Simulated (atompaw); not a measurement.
How hard is this silver PAW (atompaw) potential?

atompaw 4.2.0.5 input, output lines left out:

```
Ag 47
LDA-PW scalarrelativistic loggrid 1500 logderivrange -9 5 351
5 5 4 0 0 0
5 0 0.5
5 1 0.5
0 0 0
c
c
c
v
v
c
c
v
v
c
v
2
1.65 1.45 1.65 1.55
n
n
y
0.7
n
custom rrkj gramschmidtortho sinc
bessel
1.30
1.65
1.40
1.65
1.65
1.65
```

The pseudo-atom Hamiltonian at the reference potential is diagonalised in spherical Bessel functions j_l(qr) that vanish at 20 bohr, with q² up to the cutoff. All-electron valence levels (Ry): 4s -7.0652, 5s -0.4001, 4p -4.3897, 5p -0.1050, 4d -0.6391.

How do the lowest levels (Ry) of each channel move with the cutoff, and are there ghosts?

```
cutoff (Ry)     s #1     s #2     p #1     p #2    p #3     d #1    f #1  Σ f·Δε (mRy)
          8  -6.5749  -0.2845  -3.3616  -0.0584  0.0456   0.0231  0.0895       13852.6
         12  -6.8693  -0.3206  -3.9737  -0.0713  0.0394  -0.0861  0.0895        8475.4
         18  -7.0051  -0.3545  -4.2605  -0.0806  0.0357  -0.4097  0.0895        3225.0
         25  -7.0484  -0.3801  -4.3484  -0.0872  0.0334  -0.5721  0.0895         970.9
         35  -7.0643  -0.3988  -4.3840  -0.0980  0.0299  -0.6359  0.0895          72.7
         40  -7.0646  -0.3998  -4.3875  -0.1015  0.0289  -0.6384  0.0895          23.7
         50  -7.0647  -0.3999  -4.3887  -0.1047  0.0280  -0.6386  0.0895          12.9
         60  -7.0650  -0.4001  -4.3890  -0.1047  0.0280  -0.6390  0.0895           6.4
         80  -7.0651  -0.4001  -4.3895  -0.1049  0.0279  -0.6391  0.0895           1.4
        100  -7.0651  -0.4001  -4.3896  -0.1049  0.0279  -0.6392  0.0895           0.7
        120  -7.0651  -0.4001  -4.3896  -0.1050  0.0279  -0.6392  0.0895           0.3
        400  -7.0652  -0.4001  -4.3896  -0.1050  0.0279  -0.6392  0.0895           0.0
```

Result: no extra level below or beside the all-electron valence levels (s, p, d, f tested); 10 mRy is reached at 55 Ry and 1 mRy at 100 Ry.

The atompaw run behind this took 8.1 s on one thread (processor not recorded).
